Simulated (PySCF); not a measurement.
# Electron correlation in B+ (boron, charge +1)

[He] 2p2, high-spin 3P determinant (an excited configuration). All numbers are calculated (PySCF 2.14, scalar relativity by spin-free X2C-1e, in aug-cc-pCVTZ-DK). Frozen: nothing; 4 electrons correlated.

```csv
level,correlation energy (mhartree)
CCSD,-56.03
(T),-0.06
CCSD(T),-56.09
```

Diagnostics: T1 = 0.0015, D1 = 0.0030, largest double amplitude 0.029.

Is a single reference adequate?

Yes: T1 lies below 0.03 and no double amplitude reaches 0.07.
